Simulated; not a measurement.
Reactions of `S[SiH2][O][GeH3]`.

Isolated molecules relaxed with PBE0-D4/def2-TZVP; ΔE leaves out vibrations. CBS: MP2 limit from def2 TZ/QZ plus the TZ coupled-cluster correction, frozen cores. This one scheme is used for every species. DFT in def2-TZVPP. No spin–orbit coupling; open shells (•) take unrestricted orbitals. For Ge outer-core shells are correlated without core-valence functions, which leaves a few kJ/mol of doubt a bond. Scalar relativity is left out up to krypton. Each species was taken in one conformer, which may not be the lowest.

```csv
reaction,MP2/CBS(def2) (eV),B2PLYP (eV)
`S[SiH2][O][GeH3]` → `[SH]`• + `[SiH2][O][GeH3]`•,4.42,4.00
`S[SiH2][O][GeH3]` + `[F][GeH2][SH]` → `[F][GeH2][S][GeH3]` + `O[SiH2]S`,-0.18,-0.10
`S[SiH2][O][GeH3]` + `[SiH3]S` → `[SiH3]S[SiH2]S` + `[OH][GeH3]`,0.48,0.60
`S[SiH2][O][GeH3]` + ethanol → `CC[O][GeH3]` + `O[SiH2]S`,0.14,0.13
`S[SiH2][O][GeH3]` → `[O][GeH3]`• + `[SiH2]S`•,6.27,5.57
`S[SiH2][O][GeH3]` + `O[SiH2][SiH3]` → `[SiH3][SiH2][O][GeH3]` + `O[SiH2]S`,0.01,0.01
`S[SiH2][O][GeH3]` → `O[SiH2]S` + `[GeH2]`,2.32,2.07
`S[SiH2][O][GeH3]` + `[OH][AlH2]` → `[AlH2][O][SiH2]S` + `[OH][GeH3]`,-0.01,-0.04
`S[SiH2][O][GeH3]` → `[OH][GeH3]` + `[SiH]S`,3.12,2.83
`S[SiH2][O][GeH3]` + H₂O → `O[SiH2][O][GeH3]` + H₂S,-0.36,-0.48
```

Question: Give the CCSD(T)/CBS values in the same order. (Best estimate.)

Answer: The calculation gave: 4.24, -0.14, 0.53, 0.15, 5.84, 0.01, 2.15, -0.02, 2.93, -0.39 eV.

Largest T1 diagnostic: 0.016, for `[SiH]S`.

Wall times of runs on species here (2 to 12 atoms): PBE0-D4/def2-TZVPP single point (22 runs), 0.2 to 6 s each; PBE0-D4/def2-TZVP vibrational analysis (21 runs), 0.8 s to 2.9 min each. They ran on 2 to 4 threads of various AMD EPYC, Arm Neoverse and Intel Xeon processors (where recorded). Some hosts were shared, so the times are rough. The program was a development build.
